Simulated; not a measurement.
Reaction (substitution at a C–C bond): `CC(C)[O][AlH2]` + `[OH][Ti]([F])([Cl])[SeH]` → `C[Se][Ti]([OH])([F])[Cl]` + `CC[O][AlH2]`

Program: an electronic-structure code. Geometries: PBE0-D4/def2-TZVP. ΔE: electronic, gas phase. CCSD(T)/CBS is the MP2 limit (def2-TZVPP, def2-QZVPP) plus CCSD(T) − MP2 in def2-TZVPP, frozen cores. DFT in def2-TZVPP. B3LYP here is the variant with VWN-RPA as its local correlation; programs differ in this. For Se, Ti outer-core shells are correlated without core-valence functions, which leaves a few kJ/mol of doubt a bond. Scalar relativity is left out up to krypton. Each species was taken in one conformer, which may not be the lowest.

```json
{"level": "PBE-D4", "ΔE (kJ/mol)": "11.8"}
{"level": "PBE0-D4", "ΔE (kJ/mol)": "15.7"}
{"level": "B3LYP-D4", "ΔE (kJ/mol)": "12.2"}
{"level": "ωB97X-V", "ΔE (kJ/mol)": "18.5"}
{"level": "MP2/def2-TZVPP", "ΔE (kJ/mol)": "11.2"}
{"level": "SCS-MP2/def2-TZVPP", "ΔE (kJ/mol)": "11.1"}
{"level": "CCSD/def2-TZVPP", "ΔE (kJ/mol)": "16.8"}
{"level": "MP2/CBS(def2)", "ΔE (kJ/mol)": "11.1"}
```

Problem. What does CCSD(T)/CBS give? (Estimate.)

Solution. The calculation gave: +14.5 kJ/mol. The listed levels differ from it by -2.7, 1.2, -2.3, 4.0, -3.3, -3.4, 2.3, -3.4 kJ/mol.

Largest T1 diagnostic among the species: 0.023, so the coupled-cluster value is less sure than usual.

In def2-TZVPP, CCSD(T) changes the Hartree–Fock value by −5.1 kJ/mol (the triples alone add −2.3 kJ/mol) and MP2 changes it by −8.4 kJ/mol. From PBE to PBE0 (25 % exact exchange), in def2-TZVPP and without D4, ΔE moves by +4.0 kJ/mol.

CCSD(T)/CBS has its own doubt, a few kJ/mol and more with outer-core shells, so smaller differences from it don't rank the levels.

Wall-clock times of runs on species here (7 to 14 atoms): PBE-D4/def2-TZVPP single point (4 runs), 2.5 to 4.6 s each on 2 to 4 threads, plus one NVIDIA H100 GPU for one of the runs; PBE0-D4/def2-TZVP vibrational analysis (2 runs), 3.3 to 4.1 min each on 2 to 4 threads. They ran on AMD EPYC 7R13 or Arm Neoverse V1 (where recorded). Some hosts and some GPUs were shared, and the program was a development build.
